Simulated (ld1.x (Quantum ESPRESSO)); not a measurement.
## fermium (Fm): PAW pseudisation with PBEsol, non-relativistic reference atom.

The input file (ld1.x (Quantum ESPRESSO) 7.5):

```
&input
   title='Fm', zed=100., rel=0, dft='PBESOL', iswitch=3,
   config='[Rn] 5f12 6d0 7s1.5 7p0',
   nld=4, rlderiv=3.85, eminld=-5.0, emaxld=5.0, deld=0.02
 /
 &inputp
   pseudotype=3, lpaw=.true., tm=.true., lloc=-2, rcloc=1.90,
   nlcc=.true., new_core_ps=.true., rcore=0.70,
   which_augfun='PSQ', rmatch_augfun_nc=.true.,
   file_pseudopw='Fm.UPF', file_wfcaegen='ae.wfc', file_wfcncgen='nc.wfc', file_beta='beta', file_chi='chi', file_wfcusgen='us.wfc'
 /
8
6S  1  0   2.00   0.00  1.95  2.10  0.0
7S  2  0   1.50   0.00  1.95  2.10  0.0
6P  2  1   6.00   0.00  2.55  3.55  0.0
7P  3  1   0.00   0.00  2.55  3.55  0.0
6D  3  2   0.00   0.00  3.00  3.45  0.0
6D  3  2   0.00   1.40  3.00  3.45  0.0
5F  4  3  12.00   0.00  0.80  0.90  0.0
5F  4  3   0.00  -0.10  0.80  0.90  0.0
 &test
   configts(1)='5f12 6s2 6p6 6d0 7s1.5 7p0'
 /
```

Command:

```bash
ld1.x < Fm.in > Fm.out
```

Resulting log (shortened: banner, matrices, multipoles, cross overlaps and the repeated all-electron block are left out):

```
Program LD1 v.7.5
     --------------------------- All-electron run ----------------------------

     Fm

     atomic number is100.00
     dft =PBESOL   lsd =0 sic =0 latt =0  beta=0.20 tr2=1.0E-14
     Exchange-correlation= PBESOL
                           (   1   4  10   8   0   0   0)
     mesh =1297 r(mesh) =  98.97129 a.u. xmin = -7.00 dx = 0.01250
     1 Ry =  13.60569312 eV

     n l     nl                  e(Ry)          e(Ha)          e(eV)
     1 0     1S 1( 2.00)     -8777.5320     -4388.7660   -119424.4070
     2 0     2S 1( 2.00)     -1548.1869      -774.0935    -21064.1563
     2 1     2P 1( 6.00)     -1502.2872      -751.1436    -20439.6588
     3 0     3S 1( 2.00)      -400.5992      -200.2996     -5450.4296
     3 1     3P 1( 6.00)      -377.6954      -188.8477     -5138.8070
     4 0     4S 1( 2.00)      -105.1441       -52.5720     -1430.5583
     4 1     4P 1( 6.00)       -94.2487       -47.1243     -1282.3186
     3 2     3D 1(10.00)      -334.8551      -167.4275     -4555.9351
     5 0     5S 1( 2.00)       -22.8908       -11.4454      -311.4457
     5 1     5P 1( 6.00)       -18.4442        -9.2221      -250.9466
     4 2     4D 1(10.00)       -73.8338       -36.9169     -1004.5603
     6 0     6S 1( 2.00)        -3.0947        -1.5473       -42.1051
     5 2     5D 1(10.00)       -10.5432        -5.2716      -143.4477
     4 3     4F 1(14.00)       -45.2771       -22.6386      -616.0265
     6 1     6P 1( 6.00)        -1.9032        -0.9516       -25.8949
     5 3     5F 1(12.00)        -1.2390        -0.6195       -16.8579
     6 2     6D 1( 0.00)        -0.3557        -0.1779        -4.8398
     7 0     7S 1( 1.50)        -0.4078        -0.2039        -5.5487
     7 1     7P 1( 0.00)        -0.2379        -0.1190        -3.2373

     final scf error:  2.9E-15 reached in  28 iterations

     Etot =  -62563.711459 Ry,  -31281.855730 Ha, -851222.658751 eV

     Ekin =   62551.038604 Ry,   31275.519302 Ha,  851050.235772 eV
     Encl = -148482.553502 Ry,  -74241.276751 Ha,-2020208.057068 eV
     Eh   =   24355.896801 Ry,   12177.948400 Ha,  331378.857607 eV
     Exc  =    -988.093362 Ry,    -494.046681 Ha,  -13443.695062 eV

     normalization and overlap integrals

     s(1S/1S) =  1.000000  <r> =   0.0151  <r2> =    0.0003  r(max) =   0.0100
     s(2S/2S) =  1.000000  <r> =   0.0631  <r2> =    0.0047  r(max) =   0.0541
     s(2P/2P) =  1.000000  <r> =   0.0531  <r2> =    0.0034  r(max) =   0.0421
     s(3S/3S) =  1.000000  <r> =   0.1560  <r2> =    0.0277  r(max) =   0.1451
     s(3P/3P) =  1.000000  <r> =   0.1476  <r2> =    0.0252  r(max) =   0.1363
     s(4S/4S) =  1.000000  <r> =   0.3280  <r2> =    0.1209  r(max) =   0.3150
     s(4P/4P) =  1.000000  <r> =   0.3260  <r2> =    0.1202  r(max) =   0.3111
     s(3D/3D) =  1.000000  <r> =   0.1274  <r2> =    0.0189  r(max) =   0.1062
     s(5S/5S) =  1.000000  <r> =   0.6621  <r2> =    0.4894  r(max) =   0.6343
     s(5P/5P) =  1.000000  <r> =   0.6853  <r2> =    0.5266  r(max) =   0.6504
     s(4D/4D) =  1.000000  <r> =   0.3192  <r2> =    0.1168  r(max) =   0.2959
     s(6S/6S) =  1.000000  <r> =   1.5214  <r2> =    2.5899  r(max) =   1.3598
     s(5D/5D) =  1.000000  <r> =   0.7474  <r2> =    0.6338  r(max) =   0.6837
     s(4F/4F) =  1.000000  <r> =   0.3004  <r2> =    0.1044  r(max) =   0.2484
     s(6P/6P) =  1.000000  <r> =   1.7268  <r2> =    3.3679  r(max) =   1.5028
     s(5F/5F) =  1.000000  <r> =   1.0242  <r2> =    1.2737  r(max) =   0.7944
     s(6D/6D) =  1.000000  <r> =   2.9648  <r2> =   10.6145  r(max) =   2.1326
     s(7S/7S) =  1.000000  <r> =   4.3692  <r2> =   21.4235  r(max) =   3.8375
     s(7P/7P) =  1.000000  <r> =   5.4680  <r2> =   33.6663  r(max) =   4.7461

     ------------------------ End of All-electron run ------------------------

     --------------------- Generating PAW atomic setup --------------------

      Generating local potential from pseudized AE potential:
      Matching radius rcloc =   1.9000
      Enforcing V''(0)=0 (lloc=-2)

      Local pseudo, rcloc= 1.906 Estimated cut-off energy=     8.82 Ry

      Computing core charge for nlcc:

       r > 0.70 : true rho core
      Core charge pseudized with two Bessel functions
      Integrated core pseudo-charge :  26.67
      Wfc-us  6S rcutus= 2.106  Estimated cut-off energy=    12.00 Ry
      Wfc-us  7S rcutus= 2.106  Estimated cut-off energy=    22.52 Ry
      Wfc-us  6P rcutus= 3.560  Estimated cut-off energy=     7.07 Ry
      Wfc-us  7P rcutus= 3.560  Estimated cut-off energy=    13.24 Ry
      Wfc-us  6D rcutus= 3.472  Estimated cut-off energy=     9.58 Ry
      Wfc-us  6D rcutus= 3.472  Estimated cut-off energy=     8.74 Ry
      Wfc-us  5F rcutus= 0.900  Estimated cut-off energy=   190.36 Ry
      Wfc-us  5F rcutus= 0.900  Estimated cut-off energy=   192.97 Ry

     Required augmentation: PSQ   radius:    3.550000
      Problem with multipole  5  2:  5  2 l3=  4      0.0000135

     Q pseudized with Bessel functions
     Expected ecutrho=     890.7050 due to l1=  3   l2=  3

     Estimated PAW energy =-1265.104256 Ryd

     ------------------- End of pseudopotential generation -------------------

     Computing logarithmic derivative in   3.86167
     Computing logarithmic derivative in   3.86167
     Computing the partial wave expansion
     R is outside the sphere for l=    0 j= 0.00
     R is outside the sphere for l=    0 j= 0.00
     R is outside the sphere for l=    1 j= 0.00
     R is outside the sphere for l=    1 j= 0.00
     R is outside the sphere for l=    2 j= 0.00
     R is outside the sphere for l=    2 j= 0.00
     R is outside the sphere for l=    3 j= 0.00
     R is outside the sphere for l=    3 j= 0.00

     ---------------------- Testing the pseudopotential ----------------------

     Fm

     atomic number is100.00   valence charge is 22.00
     dft = SLA  PW   PSX  PSC   lsd =0 sic =0 latt =0  beta=0.20 tr2=1.0E-14
     mesh =1297 r(mesh) =  98.97129 xmin = -7.00 dx = 0.01250

     n l     nl             e AE (Ry)        e PS (Ry)    De AE-PS (Ry)
     4 3     5F   1(12.00)       -1.23903       -1.23903        0.00000
     1 0     6S   1( 2.00)       -3.09467       -3.09467        0.00000
     2 1     6P   1( 6.00)       -1.90324       -1.90324        0.00000
     3 2     6D   1( 0.00)       -0.35572       -0.35572       -0.00000
     2 0     7S   1( 1.50)       -0.40782       -0.40782        0.00000
     3 1     7P   1( 0.00)       -0.23794       -0.23794        0.00000

     eps = 5.6E-15  iter =  1

     Etot =  -62563.711459 Ry,  -31281.855730 Ha, -851222.658751 eV
     Etotps = -1265.104257 Ry,    -632.552128 Ha,  -17212.620286 eV

     Ekin =     661.005029 Ry,     330.502514 Ha,    8993.431575 eV
     Encl =   -1238.133599 Ry,    -619.066800 Ha,  -16845.665799 eV
     Ehrt =     300.117676 Ry,     150.058838 Ha,    4083.309001 eV
     Ecxc =    -988.093362 Ry,    -494.046681 Ha,  -13443.695063 eV
     (Ecc =     -83.688928 Ry,     -41.844464 Ha,   -1138.645865 eV)

     ---------------------- End of pseudopotential test ----------------------
```

The ghost test of this file was not conclusive. Its overlap operator is not positive definite in a basis up to 400 Ry (lowest eigenvalue p -0.40), so the file is unfit for use: the generalised eigenproblem breaks down once the basis is large enough, and its test numbers describe a broken file.

Generation and configuration tests took about 1.7 s on one core of a shared server CPU.

Transferability test of the new file with ld1.x, input:

```
&input
   title='Fm', zed=100., rel=0, dft='PBESOL', iswitch=2,
   config='[Rn] 5f12 6d0 7s1.5 7p0'
 /
 &test
   file_pseudo='Fm.UPF', nconf=8,
   configts(1)='5f12 6s2 6p6 6d0 7s1.5 7p0',
   configts(2)='5f12 6s2 6p6 6d0 7s2 7p0',
   configts(3)='5f12 6s2 6p6 6d0 7s1 7p0',
   configts(4)='5f12 6s2 6p6 6d0 7s0 7p0',
   configts(5)='5f12 6s1 6p6 6d0 7s2 7p0',
   configts(6)='5f12 6s2 6p6 6d1 7s0 7p0',
   configts(7)='5f11 6s2 6p6 6d0 7s0 7p0',
   configts(8)='5f12 6s2 6p6 6d0 7s1 7p1'
 /
```

```bash
ld1.x < Fm.test.in > Fm.test.out
```

Pseudopotential blocks of its output, shortened (energy terms left out):

```
     ---------------------- Testing the pseudopotential ----------------------

     n l     nl             e AE (Ry)        e PS (Ry)    De AE-PS (Ry)
     4 3     5F   1(12.00)       -1.23903       -1.23903        0.00000
     1 0     6S   1( 2.00)       -3.09467       -3.09467        0.00000
     2 1     6P   1( 6.00)       -1.90324       -1.90324        0.00000
     3 2     6D   1( 0.00)       -0.35572       -0.35572       -0.00000
     2 0     7S   1( 1.50)       -0.40782       -0.40782        0.00000
     3 1     7P   1( 0.00)       -0.23794       -0.23794        0.00000

     eps = 3.8E-15  iter =  1

     Etot =  -62563.711459 Ry,  -31281.855729 Ha, -851222.658740 eV
     Etotps = -1265.104257 Ry,    -632.552128 Ha,  -17212.620285 eV

     ---------------------- End of pseudopotential test ----------------------
```

The test run then stopped with an error in new_paw_hamiltonian: “negative rho”.
